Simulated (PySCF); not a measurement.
Isomers of [C6H12P]+.

All values: CAM-B3LYP/def2-SVPD (PySCF) at GFN2-xTB geometries, gas phase, one conformer each. Core orbitals are frozen in the response; Δα² is half the sum of the squared differences of the principal polarisabilities.

Question: Rank by mean static polarisability, highest first.
A. `[CH2:1]=[CH:2][C@@H:3]1[CH2:4][PH2+:5][C@@H:6]1[CH3:7]` (charge +1) with C1–C2–C3–C4 -134°, C2–C3–C4–P5 -96°, C3–C4–P5–C6 -18°, C4–P5–C6–C7 140°, C2–C3–C6–P5 95°
B. `[CH3:1][C:2]1=[CH:3][P@@H+:4]1[CH:5]([CH3:6])[CH3:7]` (charge +1) with C3–P4–C5–C6 90°
C. `[CH3:1][C:2]#[C:3][P@@H+:4]([CH3:5])[CH2:6][CH3:7]` (charge +1) with C3–P4–C6–C7 176°

Answer: C (13.57 Å³), B (12.95 Å³), A (12.65 Å³).

Question: Rank by HOMO energy, highest first.
A. `[CH3:1][CH2:2][C:3]1=[CH:4][P+:5]1([CH3:6])[CH3:7]` (charge +1) with C1–C2–C3–C4 -131°
B. `[CH2:1]=[CH:2][C@@H:3]1[CH2:4][PH2+:5][C@@H:6]1[CH3:7]` (charge +1) with C1–C2–C3–C4 -134°, C2–C3–C4–P5 -96°, C3–C4–P5–C6 -18°, C4–P5–C6–C7 140°, C2–C3–C6–P5 95°
C. `CC1=C(C)[PH2+]CC1`
D. `[CH3:1][C:2]1=[CH:3][P@@H+:4]1[CH:5]([CH3:6])[CH3:7]` (charge +1) with C3–P4–C5–C6 90°
E. `[CH3:1][C:2]#[C:3][P@@H+:4]([CH3:5])[CH2:6][CH3:7]` (charge +1) with C3–P4–C6–C7 176°
F. `[CH3:1][C:2]1=[CH:3][P@H+:4]([CH3:5])[CH2:6][CH2:7]1` (charge +1) with C2–C3–P4–C5 129°, C3–P4–C6–C7 -13°, P4–C6–C7–C2 16°, C1–C2–C7–C6 169°

Answer: B (-12.90 eV), C (-13.14 eV), F (-13.46 eV), E (-13.78 eV), A (-14.28 eV), D (-14.42 eV).

All values together:

```json
{"SMILES": "CC1=C(C)[PH2+]CC1", "HOMO (eV)": "-13.14", "LUMO (eV)": "-3.83", "α (Å³)": "12.66", "Δα (Å³)": "5.14"}
{"SMILES": "CC1=C[P@@H+]1C(C)C", "HOMO (eV)": "-14.42", "LUMO (eV)": "-4.31", "α (Å³)": "12.95", "Δα (Å³)": "4.89"}
{"SMILES": "C=C[C@@H]1C[PH2+][C@@H]1C", "HOMO (eV)": "-12.90", "LUMO (eV)": "-4.41", "α (Å³)": "12.65", "Δα (Å³)": "4.59"}
{"SMILES": "CCC1=C[P+]1(C)C", "HOMO (eV)": "-14.28", "LUMO (eV)": "-4.03", "α (Å³)": "12.85", "Δα (Å³)": "3.22"}
{"SMILES": "C#CC[P@@H+](C)CC", "HOMO (eV)": "-13.53", "LUMO (eV)": "-3.13", "α (Å³)": "12.66", "Δα (Å³)": "2.88"}
{"SMILES": "CC1=C[P@H+](C)CC1", "HOMO (eV)": "-13.46", "LUMO (eV)": "-3.85", "α (Å³)": "12.67", "Δα (Å³)": "5.66"}
{"SMILES": "CC#C[P@@H+](C)CC", "HOMO (eV)": "-13.78", "LUMO (eV)": "-3.66", "α (Å³)": "13.57", "Δα (Å³)": "8.05"}
{"SMILES": "C=C(C)[PH2+]C1CC1", "HOMO (eV)": "-13.86", "LUMO (eV)": "-4.12", "α (Å³)": "12.74", "Δα (Å³)": "4.68"}
```

Conformers: `[CH3:1][C:2]1=[CH:3][P@@H+:4]1[CH:5]([CH3:6])[CH3:7]` (charge +1) with C3–P4–C5–C6 90°; `[CH2:1]=[CH:2][C@@H:3]1[CH2:4][PH2+:5][C@@H:6]1[CH3:7]` (charge +1) with C1–C2–C3–C4 -134°, C2–C3–C4–P5 -96°, C3–C4–P5–C6 -18°, C4–P5–C6–C7 140°, C2–C3–C6–P5 95°; `[CH3:1][CH2:2][C:3]1=[CH:4][P+:5]1([CH3:6])[CH3:7]` (charge +1) with C1–C2–C3–C4 -131°; `[CH:1]#[C:2][CH2:3][P@@H+:4]([CH3:5])[CH2:6][CH3:7]` (charge +1) with C2–C3–P4–C5 -62°, C3–P4–C6–C7 -179°; `[CH3:1][C:2]1=[CH:3][P@H+:4]([CH3:5])[CH2:6][CH2:7]1` (charge +1) with C2–C3–P4–C5 129°, C3–P4–C6–C7 -13°, P4–C6–C7–C2 16°, C1–C2–C7–C6 169°; `[CH3:1][C:2]#[C:3][P@@H+:4]([CH3:5])[CH2:6][CH3:7]` (charge +1) with C3–P4–C6–C7 176°; `[CH2:1]=[C:2]([CH3:3])[PH2+:4][CH:5]1[CH2:6][CH2:7]1` (charge +1) with C1–C2–P4–C5 3°, C2–P4–C5–C6 -152°.

Run times: 8 timed runs behind this (TDDFT CAM-B3LYP/def2-SVPD; inputs of 19 atoms) took 48 s to 2.6 min of wall time each (median 79 s), on one thread of various Arm Neoverse and Intel Xeon processors (where recorded). Some hosts were shared with other jobs.
